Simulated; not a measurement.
Reactions of CH7PSi (`C[SiH2]P`).

Program: an electronic-structure code. Geometries: PBE0-D4/def2-TZVP. ΔE: electronic, gas phase. CBS: MP2 limit from def2 TZ/QZ plus the TZ coupled-cluster correction, frozen cores. This one scheme is used for every species. Functionals use def2-TZVPP. B3LYP here is the variant with VWN-RPA as its local correlation; programs differ in this. For Ge, Sc, Se outer-core shells are correlated without core-valence functions, which leaves a few kJ/mol of doubt a bond. Scalar relativity is left out up to krypton. Each species was taken in one conformer, which may not be the lowest.

```json
{"reaction": "`C[SiH2]P` + CH₃OH → `CO[SiH2]P` + CH₄", "B2PLYP (kJ/mol)": "-100", "ωB97M-V (kJ/mol)": "-96", "PBE0-D4 (kJ/mol)": "-89", "B3LYP-D4 (kJ/mol)": "-101"}
{"reaction": "`C[SiH2]P` + `[PH2][GeH2][SH]` → `C[SiH2][GeH2][PH2]` + `PS`", "B2PLYP (kJ/mol)": "47", "ωB97M-V (kJ/mol)": "46", "PBE0-D4 (kJ/mol)": "44", "B3LYP-D4 (kJ/mol)": "44"}
{"reaction": "`C[SiH2]P` + `Cl[SiH2]O[SiH2]Cl` → `C[SiH2]O[SiH2]Cl` + `P[SiH2]Cl`", "B2PLYP (kJ/mol)": "6", "ωB97M-V (kJ/mol)": "6", "PBE0-D4 (kJ/mol)": "6", "B3LYP-D4 (kJ/mol)": "5"}
{"reaction": "`C[SiH2]P` + `CC[Se][SiH3]` → `CC[Se][SiH2]C` + `[SiH3]P`", "B2PLYP (kJ/mol)": "-2", "ωB97M-V (kJ/mol)": "-4", "PBE0-D4 (kJ/mol)": "-4", "B3LYP-D4 (kJ/mol)": "-4"}
{"reaction": "`C[SiH2]P` + `BCN[SiH3]` → `BCN[SiH2]C` + `[SiH3]P`", "B2PLYP (kJ/mol)": "-3", "ωB97M-V (kJ/mol)": "-4", "PBE0-D4 (kJ/mol)": "-4", "B3LYP-D4 (kJ/mol)": "-4"}
{"reaction": "`C[SiH2]P` + `[CH3][GeH2][C](=O)O` → `[CH3][GeH2][SiH2]P` + acetic acid", "B2PLYP (kJ/mol)": "-20", "ωB97M-V (kJ/mol)": "-20", "PBE0-D4 (kJ/mol)": "-32", "B3LYP-D4 (kJ/mol)": "-24"}
{"reaction": "`C[SiH2]P` + `OB[SiH3]` → `C[SiH2]OB[SiH3]` + PH₃", "B2PLYP (kJ/mol)": "-72", "ωB97M-V (kJ/mol)": "-70", "PBE0-D4 (kJ/mol)": "-55", "B3LYP-D4 (kJ/mol)": "-72"}
{"reaction": "`C[SiH2]P` + `C[O][Sc]([OH])[OH]` → `CO[SiH2]P` + `[CH3][Sc]([OH])[OH]`", "B2PLYP (kJ/mol)": "110", "ωB97M-V (kJ/mol)": "103", "PBE0-D4 (kJ/mol)": "110", "B3LYP-D4 (kJ/mol)": "108"}
{"reaction": "`C[SiH2]P` + dimethylamine → `CN(C)P` + `C[SiH3]`", "B2PLYP (kJ/mol)": "34", "ωB97M-V (kJ/mol)": "33", "PBE0-D4 (kJ/mol)": "44", "B3LYP-D4 (kJ/mol)": "34"}
```

(1) Give the CCSD(T)/CBS values in the same order. (Best estimate.)

Largest T1 diagnostic: 0.016, for `C[O][Sc]([OH])[OH]`.

Results:

(1) The calculation gave: -96, 45, 6, -4, -4, -24, -69, 104, 37 kJ/mol.

Wall times of runs on species here (4 to 15 atoms): PBE0-D4/def2-TZVPP single point (26 runs), 0.25 to 23 s each on 2 to 4 threads, plus one NVIDIA H100 GPU for one of the runs; B97M-V/def2-TZVPP single point (20 runs), 1 to 20 s each on 2 to 4 threads; PBE0-D4/def2-TZVP relaxation (26 runs), 0.85 s to 3.2 min each on 2 to 4 threads, plus one NVIDIA H100 GPU for one of the runs; PBE0-D4/def2-TZVP vibrational analysis (20 runs), 1.7 s to 5.6 min each on 2 to 4 threads. They ran on various AMD EPYC, Arm Neoverse and Intel Xeon processors (where recorded). Some hosts and some GPUs were shared, and the program was a development build.
